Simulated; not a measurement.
Computed order of ionisation of lanthanum. At each step one electron was removed from each of the four highest sub-shells of the ion before, moves of one valence electron (up to charge 6) and the configuration listed by NIST were tried, and the lowest configuration was kept. Calculated with a radial shooting solver on a logarithmic mesh with Libxc functionals: Dirac Kohn-Sham, relativistic LDA (MacDonald-Vosko exchange, VWN5 correlation), spin-unpolarised, spherical densities, finite nucleus; Fermi nuclear charge, rms radius of each element as measured or else 0.836 A^(1/3) + 0.57 fm. Sub-shells are occupied by j as written (lower j first in brackets).

species        lowest configuration found                            NIST configuration  margin to the next tried (eV)  IE (eV)  NIST IE (eV)       kind
La            [Xe] 5d(3/2: 1, 5/2: 0) 6s2                                          same                          0.505    6.130         5.577       exp.
La+           [Xe] 5d(3/2: 1, 5/2: 0) 6s1  [Xe] 5d(3/2: 2, 5/2: 0) lies 0.015 eV higher                          0.015   10.497        11.185       exp.
La2+              [Xe] 4f(5/2: 1, 7/2: 0)  [Xe] 5d(3/2: 1, 5/2: 0) lies 0.610 eV higher                          0.610   19.863        19.177       exp.
La3+                                 [Xe]                                          same                         17.263   50.097          50.0  semi-emp.
La4+     [Kr] 4d10 5s2 5p(1/2: 2, 3/2: 3)                                          same                          2.889   62.542            62  semi-emp.
La5+     [Kr] 4d10 5s2 5p(1/2: 2, 3/2: 2)                                          same                          3.089   75.485            74     theory
La6+     [Kr] 4d10 5s2 5p(1/2: 2, 3/2: 1)                                          same                          3.297   88.871            88     theory
La7+     [Kr] 4d10 5s2 5p(1/2: 2, 3/2: 0)                                          same                          3.513   106.38           105     theory
La8+     [Kr] 4d10 5s2 5p(1/2: 1, 3/2: 0)                                          same                         17.343   120.94           119     theory
La9+                        [Kr] 4d10 5s2                                          same                         17.843   154.09           151  semi-emp.
La10+                       [Kr] 4d10 5s1                                          same                         82.342   169.99         168.8  semi-emp.
La11+                           [Kr] 4d10                                          same                         86.145   276.29           275     theory
La12+             [Kr] 4d(3/2: 4, 5/2: 5)                                          same                          3.275   305.38           303     theory
La13+             [Kr] 4d(3/2: 4, 5/2: 4)                                          same                          3.397   335.20           332     theory

Reference values: NIST Atomic Spectra Database (exp. = measured, semi-emp. = semi-empirical, theory = theoretical value adopted there). Spin polarisation and multiplet splitting are left out, so open shells lie too high by an amount that depends on their filling. Tried without a valid solution: [Xe] 4f(5/2: 1, 7/2: 0) 5d(3/2: 1, 5/2: 0) 6s1.

Beside tabulated values, note that spin-unpolarised runs miss the spin-polarisation part of the exchange energy of open shells.

Time and hardware: 15 timed runs behind this took 0.13 to 5.4 s of wall time each (median 0.16 s), on one thread (processor not recorded).
